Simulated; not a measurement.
Results of a calculation; reference values are marked as such.
Correlation energies from several functionals, in hartree. Species: Np86+ [He] 2s2 2p3; As29+ [He] 2s2. Level of theory: non-relativistic Kohn-Sham, exchange-only B88, spin-polarised, spherical densities, point nucleus (a radial shooting solver on a logarithmic mesh with Libxc functionals). Every spin shell is full or empty, so the densities are truly spherical. Functionals are evaluated on that one density, not self-consistently.

PW92: Np86+ -0.96511; As29+ -0.47301
VWN5: Np86+ -0.96696; As29+ -0.47477
PZ: Np86+ -0.94833; As29+ -0.47402
PBE: Np86+ -0.23092; As29+ -0.11154
PBEsol: Np86+ -0.28805; As29+ -0.14104
LYP: Np86+ -0.29821; As29+ -0.14130
P86: Np86+ -0.69142; As29+ -0.28990
PW91: Np86+ -0.32452; As29+ -0.14860
AM05: Np86+ -0.86602; As29+ -0.41521
OP (B88): Np86+ -0.30242; As29+ -0.16772
revTPSS: Np86+ -0.24089; As29+ -0.11704
SCAN: Np86+ -0.24360; As29+ -0.12001
r2SCAN: Np86+ -0.24625; As29+ -0.12048

Timing: two timed runs behind this took 0.05 s of wall time each, on one thread (processor not recorded).
